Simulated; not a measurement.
Q: These are the eigenvalues of the occupied orbitals of an atom or ion with whole-number occupations (hartree). Method: scalar-relativistic Kohn-Sham, RPBE, spin-polarised, spherical densities, finite nucleus; Fermi nuclear charge, rms radius of each element as measured or else 0.836 A^(1/3) + 0.57 fm; computed with a radial shooting solver on a logarithmic mesh with Libxc functionals.

| orbital | eigenvalue |
|---|---|
| 1s down | -4980.248 |
| 1s up | -4980.248 |
| 2s up | -955.4204 |
| 2s down | -955.4197 |
| 2p up | -775.2989 |
| 2p down | -775.2982 |
| 3s up | -246.8670 |
| 3s down | -246.8423 |
| 3p up | -197.5838 |
| 3p down | -197.5575 |
| 3d up | -158.8500 |
| 3d down | -158.8294 |
| 4s up | -65.95236 |
| 4s down | -65.93700 |
| 4p up | -49.88929 |
| 4p down | -49.87687 |
| 4d up | -35.14134 |
| 4d down | -35.12733 |
| 4f up | -20.04193 |
| 4f down | -20.01872 |
| 5s up | -15.87955 |
| 5s down | -15.80469 |
| 5p up | -10.77639 |
| 5p down | -10.67973 |
| 5d up | -5.78921 |
| 5d down | -5.67514 |
| 6s up | -3.14854 |
| 6s down | -3.04671 |
| 6p up | -1.91849 |
| 6p down | -1.84644 |
| 5f up | -1.25293 |
| 5f down | -1.14151 |

Which element is it, and in what charge state? The configuration may be excited. Open shells, if any, are filled with parallel spins first.

A: Z = 98, californium, charge +3: Cf3+ in [Rn] 5f9. The list shows which subshells hold electrons but not how many an open one holds; the 1s level, -4980.2 hartree, gives Z - s = 99.8 by -(Z - s)^2/2, which with screening and relativity narrows Z to a few neighbours, and the depths of the outer levels then fix element, charge and occupations together.

The calculation behind this took 0.36 s of wall time on one thread (processor not recorded).
